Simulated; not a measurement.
Q: These are the eigenvalues of the occupied orbitals of an atom or ion with whole-number occupations (hartree). Method: Dirac Kohn-Sham, PBE, spin-unpolarised, spherical densities, finite nucleus; Fermi nuclear charge, rms radius of each element as measured or else 0.836 A^(1/3) + 0.57 fm; computed with a radial shooting solver on a logarithmic mesh with Libxc functionals.

orbital  eigenvalue
1s1/2     -7566.735
2s1/2     -1558.460
2p1/2     -1523.837
2p3/2     -1059.018
3s1/2     -420.5649
3p1/2     -402.5167
3p3/2     -289.6067
3d3/2     -260.2835
3d5/2     -241.6941
4s1/2     -122.0987
4p1/2     -113.0016
4p3/2     -80.54719
4d3/2     -66.19476
4d5/2     -61.11736
4f5/2     -42.32317
4f7/2     -40.81614
5s1/2     -32.86364
5p1/2     -28.70039
5p3/2     -19.23115
5d3/2     -13.11496
5d5/2     -11.80102
6s1/2      -6.71549
6p1/2      -5.14618
5f5/2      -4.52173
5f7/2      -4.22988
6p3/2      -3.02443
6d3/2      -1.17382
6d5/2      -0.98620
7s1/2      -0.90565
7p1/2      -0.53173
7p3/2      -0.29373
6f5/2      -0.01578

Which element is it, and in what charge state? The configuration may be excited. Open shells, if any, fill j = l - 1/2 first.

A: Z = 115, moscovium, charge 0: Mc in [Rn] 5f14 6d9 7s2 7p3 6f1. The list shows which subshells hold electrons but not how many an open one holds; the 1s level, -7566.7 hartree, gives Z - s = 123.0 by -(Z - s)^2/2, which with screening and relativity narrows Z to a few neighbours, and the depths of the outer levels then fix element, charge and occupations together.

Cost: the run behind this took 0.24 s (wall time) on one thread of Arm Neoverse V2. The host was shared with other jobs, which can slow a run.
